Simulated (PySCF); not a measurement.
Ground-state electric properties of a mixed set of molecules.

All values: CAM-B3LYP/def2-SVPD (PySCF) at GFN2-xTB geometries, gas phase, one conformer each. Core orbitals are frozen in the response; Δα² is half the sum of the squared differences of the principal polarisabilities.

Question: Rank by HOMO energy, lowest first.
A. `CC[P@@](=O)(O)C(F)(F)F` (C3H6F3O2P)
B. `C1CCNC1` (C4H9N)
C. `CNO` (CH5NO)
D. `O=C(O)C(F)F` (C2H2F2O2)

Answer: D (-10.48 eV), A (-10.10 eV), C (-8.35 eV), B (-8.01 eV).

Question: Rank by polarisability anisotropy Δα, highest first.
A. `[CH3:1][NH:2][OH:3]` with C1–N2–O3–H -102°
B. `[O:1]=[C:2]([OH:3])[CH:4]([F:5])[F:6]` with O1–C2–O3–H 3°, O1–C2–C4–F5 2°
C. 1-chloro-2-methylpropene (`CC(C)=CCl`)

Answer: C (4.75 Å³), B (1.52 Å³), A (1.05 Å³).

Question: Rank by HOMO–LUMO gap, lowest first.
A. `CC(C)=CCl` (C4H7Cl)
B. `CNO` (CH5NO)
C. `O=C(O)C(F)F` (C2H2F2O2)
D. `C1NCCC1` (C4H9N)
E. `CC[P@@](=O)(O)C(F)(F)F` (C3H6F3O2P)

Answer: D (9.34 eV), A (9.50 eV), B (9.69 eV), C (10.62 eV), E (10.91 eV).

All values together:

```tsv
SMILES	formula	μ (D)	HOMO (eV)	LUMO (eV)	α (Å³)	Δα (Å³)	electrons	α per electron (Å³)
C1CCNC1	C4H9N	1.34	-8.01	1.33	8.01	1.00	40	0.200
O=C(O)C(F)F	C2H2F2O2	2.99	-10.48	0.13	5.14	1.52	48	0.107
CC(C)=CCl	C4H7Cl	2.07	-8.24	1.26	9.54	4.75	48	0.199
CC[P@@](=O)(O)C(F)(F)F	C3H6F3O2P	3.12	-10.10	0.81	10.04	1.39	82	0.122
CNO	CH5NO	1.00	-8.35	1.34	4.45	1.05	26	0.171
```

Conformers: `[CH2:1]1[CH2:2][CH2:3][NH:4][CH2:5]1` with C5–C1–C2–C3 0°, C1–C2–C3–N4 -23°, C2–C3–N4–C5 38°, C3–N4–C5–C1 -38°; `[O:1]=[C:2]([OH:3])[CH:4]([F:5])[F:6]` with O1–C2–O3–H 3°, O1–C2–C4–F5 2°; `[CH3:1][CH2:2][P@@:3](=[O:4])([OH:5])[C:6]([F:7])([F:8])[F:9]` with C1–C2–P3–O4 55°, C2–P3–O5–H -147°; `[CH3:1][NH:2][OH:3]` with C1–N2–O3–H -102°.

Time and hardware: 5 timed runs behind this (TDDFT CAM-B3LYP/def2-SVPD; inputs of 8 to 15 atoms) took 5.3 to 90 s of wall time each (median 17 s), on one thread of Arm Neoverse V2 (where recorded). Some hosts were shared with other jobs.
